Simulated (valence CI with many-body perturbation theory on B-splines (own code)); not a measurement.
Values are calculated unless marked as measured or tabulated.
## Ta⁵¹⁺: what the settings do

Method: relativistic CI+MBPT: four valence electrons over a frozen Dirac-Fock core [Ar], radial functions for each j: 6 s, 6 p, 5 d, 5 f, 1 g, with the one-electron correlation potential Σ1 (screened to all orders), the two-electron term Σ2, the three-electron term Σ3, Breit, model QED; selected single and double excitations, second order for the rest, scaled by the run's own slope (own B-spline code, finite nucleus).

The last digits are not significant, and no measured levels were compared; by estimate large intervals hold to a few tenths of a per cent, small ones and those within an open d or f shell to about a per cent. Only levels of the ground parity were solved; by the run's estimate the other parity begins above the list, which can be wrong where configurations are misplaced.

The reference run has the lowest level (3d3/2^4) J=0 and an ionisation energy of 4745.16 eV. Its largest variational space holds 7994 state functions.

Levels are named by their leading jj configuration (3d3/2^4 stands for four electrons in 3d with j = 3/2), which in mixed levels can hold well under half, so a name can repeat and another be missing. Letters in brackets count levels of one name in rising energy.

Changed runs:
A. Breit term on → off
B. size limit of the variational space 10000 → 3000; second order for the rest on → off
C. averaging of valence orbitals over low configurations on → off
D. start configuration 3d4 → 4d4 (bad on purpose)

Excitation energies of the reference run in cm⁻¹, and shifts in cm⁻¹:

| Level | Reference | A | B | C |
| --- | --- | --- | --- | --- |
| (3d3/2^3 3d5/2) J=1 | 480857 | +13540 | +95 | +72 |
| (3d3/2^3 3d5/2) J=4 | 575878 | +26125 | +665 | +31 |
| (3d3/2^3 3d5/2) J=2 | 599359 | +19378 | +717 | +22 |
| (3d3/2^3 3d5/2) J=3 | 626667 | +20209 | +622 | +10 |
| (3d3/2^2 3d5/2^2) J=0 [a] | 1030790 | +24818 | -0.5 | +85 |
| (3d3/2^2 3d5/2^2) J=2 [a] | 1036300 | +27537 | +397 | +73 |
| (3d3/2^2 3d5/2^2) J=4 [a] | 1053390 | +37433 | +403 | +96 |
| (3d3/2^2 3d5/2^2) J=3 [a] | 1069480 | +32286 | +467 | +87 |
| (3d3/2^2 3d5/2^2) J=5 | 1099060 | +43475 | +179 | +79 |
| (3d3/2^2 3d5/2^2) J=6 | 1121740 | +51802 | +33 | +74 |
| (3d3/2^2 3d5/2^2) J=1 | 1139420 | +29813 | +151 | +33 |
| (3d3/2^2 3d5/2^2) J=3 [b] | 1165030 | +35517 | +683 | +20 |
| Ionisation energy (eV) | 4745.16 | +4.61 | +0.00013 | +0.022 |

Run D: It gave no result: the start configuration must fill the lowest shells above the core. The program said: "4d is not the lowest shell of its kind above the core".

Timing: 4 of the runs behind this took 13 to 15 s of wall time each, on one thread of Arm Neoverse V2. The hosts were shared with other jobs, which can slow a run.
